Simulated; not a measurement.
Values are calculated unless marked as measured or tabulated.
All-electron atom: Rb II in [Ar] 3d10 4s2 4p4 5p2 (not the ground configuration). Code: a radial shooting solver on a logarithmic mesh with Libxc functionals. Model: scalar-relativistic Kohn-Sham, PW91, spin-polarised, spherical densities, finite nucleus; open shells are filled with parallel spins first (spin-orbit coupling, left out, can overturn this in heavy ions); Fermi nuclear charge, rms radius 4.2036 fm.

Normalised radial functions P(r) = r R(r), r in bohr:

```
   r/bohr * 3d up, o 4s down, + 5p up (the largest magnitude, 1.37, reaches the edge; | marks zero, & curves that meet)
 0.004369                             & o
 0.005874                             & o
 0.007834                             &  o
  0.01053                             &  o
  0.01416                             &   o
  0.01889                             &   o
  0.02539                             *+  o
  0.03387                             *+ o
  0.04554                             |&
  0.06074                           o | &
  0.08166                         o   | + *
   0.1098                       o     | +    *
   0.1464                       o     |+          *
   0.1969                            o+                 *
   0.2626                           + |    o                 *
    0.353                          +  |         o                *
   0.4708                           + |       o                 *
    0.633                            o+                    *
   0.8511                 o           |   +         *
    1.135          o                  |    + *
    1.526            o                |  *+
    2.036                   o        +|*
    2.737                      +  o   *
     3.65                  +         o*
    4.908                   +         &
    6.598                        +    &
      8.8                           + &
    11.83                             &
```

3d up: eigenvalue -125.44 eV, 0 radial nodes, <r> = 0.525 bohr, 90 % of the charge inside 0.855 bohr. 4s down: eigenvalue -48.932 eV, 3 radial nodes at r = 0.0514, 0.209, 0.616 bohr, <r> = 1.40 bohr, 90 % of the charge inside 2.04 bohr. 5p up: eigenvalue -7.811 eV, 3 radial nodes at r = 0.186, 0.622, 1.92 bohr, <r> = 4.34 bohr, 90 % of the charge inside 6.20 bohr.

The calculation behind this took 0.31 s (wall time) on one thread (processor not recorded).
